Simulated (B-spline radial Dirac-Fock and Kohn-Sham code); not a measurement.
These are calculated numbers from a B-spline atomic structure program; the model is Dirac-Fock energy differences between relaxed states, corrected for Breit and QED terms. Free neutral atoms.

Q: Order these X-ray lines by photon energy, lowest first.
A. Tl Kα1
B. Hf Kβ2''
C. Au Kβ2'
D. Rn Kβ3
E. Ra Kα2
F. Lu Kβ1

A: F (61281.4 eV), B (64895.4 eV), A (72868.6 eV), C (80168.4 eV), E (85425.0 eV), D (94233.9 eV).
